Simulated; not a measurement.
Isolated molecules relaxed with PBE0-D4/def2-TZVP; ΔE leaves out vibrations. CBS: MP2 limit from def2 TZ/QZ plus the TZ coupled-cluster correction, frozen cores. This one scheme is used for every species. DFT in def2-TZVPP. One conformer a species, not always the lowest.

Consider the ligand exchange at a B–O bond: `BOB` + `OCO` → `BOCO` + `BO`.

| species | r2SCAN-D4 energy (Eh) |
| --- | --- |
| `BOB` | -127.34364 |
| `OCO` | -190.93743 |
| `BOCO` | -216.40335 |
| `BO` | -101.89121 |

**Question.** Work out ΔE.

**Answer.** ΔE = (-216.40335) + (-101.89121) − (-127.34364) − (-190.93743) = -0.01349 Eh = -8.5 kcal/mol. CCSD(T)/CBS gives -7.3 kcal/mol.

Largest T1 diagnostic among the species: 0.014.

In def2-TZVPP, CCSD(T) changes the Hartree–Fock value by −3.4 kcal/mol (the triples alone add −0.6 kcal/mol) and MP2 changes it by −3.2 kcal/mol. From PBE to PBE0 (25 % exact exchange), in def2-TZVPP and without D4, ΔE moves by +1.3 kcal/mol.

Wall times of runs on species here: PBE0-D4/def2-TZVP vibrational analysis (3 runs), 13 s to 2 min each. They ran on 2 to 4 threads of Intel Xeon Platinum 8259CL or Intel Xeon Platinum 8375C (where recorded). Some shared hosts; development build.
